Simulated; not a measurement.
Reactions of H8Si2Sn, SMILES `[SiH3][SnH2][SiH3]`.

Calculated with an electronic-structure code (gas phase, PBE0-D4/def2-TZVP geometries, no zero-point term in ΔE). CCSD(T)/CBS is the MP2 limit (def2-TZVPP, def2-QZVPP) plus CCSD(T) − MP2 in def2-TZVPP, frozen cores. Functionals use def2-TZVPP. def2 core potentials past Kr. For Br, Sc, Se, Sn outer-core shells are correlated without core-valence functions, which leaves a few kJ/mol of doubt a bond. Scalar relativity is left out up to krypton. One conformer a species, not always the lowest.

```json
{"reaction": "`[SiH3][SnH2][SiH3]` + `ClC[SiH]1O[SiH2]1` → `[SiH3][SnH2][CH2]Cl` + `[SiH3][SiH]1O[SiH2]1`", "PBE0-D4 (kcal/mol)": "11.3", "ωB97M-V (kcal/mol)": "12.1", "r2SCAN-D4 (kcal/mol)": "11.4", "ωB97X-V (kcal/mol)": "10.9", "CCSD(T)/CBS(def2) (kcal/mol)": "10.6"}
{"reaction": "`[SiH3][SnH2][SiH3]` + `C[O][Sc]([Cl])[O][SiH3]` → `[SiH3][O][Sc]([Cl])[O][SiH3]` + `[CH3][SnH2][SiH3]`", "PBE0-D4 (kcal/mol)": "-31.2", "ωB97M-V (kcal/mol)": "-35.2", "r2SCAN-D4 (kcal/mol)": "-33.6", "ωB97X-V (kcal/mol)": "-34.1", "CCSD(T)/CBS(def2) (kcal/mol)": "-36.7"}
{"reaction": "`[SiH3][SnH2][SiH3]` + `C=C(C)[SeH]` → `[CH3][SnH2][SiH3]` + `C=C([SiH3])[SeH]`", "PBE0-D4 (kcal/mol)": "6.3", "ωB97M-V (kcal/mol)": "3.9", "r2SCAN-D4 (kcal/mol)": "5.1", "ωB97X-V (kcal/mol)": "4.6", "CCSD(T)/CBS(def2) (kcal/mol)": "3.5"}
{"reaction": "`[SiH3][SnH2][SiH3]` + `[OH][Al]([F])[CH2]CF` → `[OH][Al]([F])[CH2][SiH3]` + `F[CH2][SnH2][SiH3]`", "PBE0-D4 (kcal/mol)": "8.1", "ωB97M-V (kcal/mol)": "5.9", "r2SCAN-D4 (kcal/mol)": "6.8", "ωB97X-V (kcal/mol)": "6.5", "CCSD(T)/CBS(def2) (kcal/mol)": "6.0"}
{"reaction": "`[SiH3][SnH2][SiH3]` + `[SiH3]B[SiH3]` → `[SiH3]B[SiH2][SiH3]` + `[SiH3][SnH3]`", "PBE0-D4 (kcal/mol)": "2.8", "ωB97M-V (kcal/mol)": "4.2", "r2SCAN-D4 (kcal/mol)": "2.6", "ωB97X-V (kcal/mol)": "3.9", "CCSD(T)/CBS(def2) (kcal/mol)": "4.9"}
{"reaction": "`[SiH3][SnH2][SiH3]` + `C#C[SiH](F)F` → `[SiH3][SnH3]` + `F[SiH](F)C#C[SiH3]`", "PBE0-D4 (kcal/mol)": "0.5", "ωB97M-V (kcal/mol)": "-1.3", "r2SCAN-D4 (kcal/mol)": "-1.1", "ωB97X-V (kcal/mol)": "-1.2", "CCSD(T)/CBS(def2) (kcal/mol)": "-0.1"}
{"reaction": "`[SiH3][SnH2][SiH3]` + `BO[SiH](C)C` → `C[SiH](C)O[SiH3]` + `[BH2][SnH2][SiH3]`", "PBE0-D4 (kcal/mol)": "20.9", "ωB97M-V (kcal/mol)": "19.1", "r2SCAN-D4 (kcal/mol)": "19.6", "ωB97X-V (kcal/mol)": "18.7", "CCSD(T)/CBS(def2) (kcal/mol)": "17.9"}
{"reaction": "`[SiH3][SnH2][SiH3]` + `C=C([SiH3])CC` → `C[CH2][SnH2][SiH3]` + `C=C([SiH3])[SiH3]`", "PBE0-D4 (kcal/mol)": "7.4", "ωB97M-V (kcal/mol)": "5.2", "r2SCAN-D4 (kcal/mol)": "6.3", "ωB97X-V (kcal/mol)": "5.8", "CCSD(T)/CBS(def2) (kcal/mol)": "4.6"}
{"reaction": "`[SiH3][SnH2][SiH3]` + `ClCBr` → `[SiH3]C(Cl)Br` + `[SiH3][SnH3]`", "PBE0-D4 (kcal/mol)": "11.0", "ωB97M-V (kcal/mol)": "8.4", "r2SCAN-D4 (kcal/mol)": "9.8", "ωB97X-V (kcal/mol)": "9.0", "CCSD(T)/CBS(def2) (kcal/mol)": "9.4"}
{"reaction": "`[SiH3][SnH2][SiH3]` + `[SiH3]N[SiH]1CO1` → `[SiH3][NH][SnH2][SiH3]` + `[SiH3][SiH]1CO1`", "PBE0-D4 (kcal/mol)": "25.1", "ωB97M-V (kcal/mol)": "26.7", "r2SCAN-D4 (kcal/mol)": "25.5", "ωB97X-V (kcal/mol)": "25.0", "CCSD(T)/CBS(def2) (kcal/mol)": "25.2"}
```

Largest T1 diagnostic: 0.015, for `[SiH3]B[SiH2][SiH3]`.

Wall times of runs on species here (5 to 15 atoms): PBE0-D4/def2-TZVPP single point (28 runs), 1.1 to 26 s each on 2 to 4 threads, plus one NVIDIA H100 GPU for 4 of the runs; wB97X-V/def2-TZVPP single point (28 runs), 2.6 to 27 s each on 2 to 4 threads, plus one NVIDIA H100 GPU for 4 of the runs; B97M-V/def2-TZVPP single point (14 runs), 3.3 to 49 s each on 2 to 4 threads, plus one NVIDIA H100 GPU for 2 of the runs; MP2/def2-QZVPP single point (28 runs), 3.8 to 36 s each on 2 to 4 threads, plus one NVIDIA H100 GPU for 4 of the runs; PBE0-D4/def2-TZVP relaxation (28 runs), 7 s to 4.9 min each on 2 to 4 threads, plus one NVIDIA H100 GPU for 4 of the runs; PBE0-D4/def2-TZVP vibrational analysis (14 runs), 15 s to 6.2 min each on 2 to 4 threads, plus one NVIDIA H100 GPU for 2 of the runs. They ran on various AMD EPYC, Arm Neoverse and Intel Xeon processors (where recorded). Some hosts and some GPUs were shared with other jobs. The program was a development build.
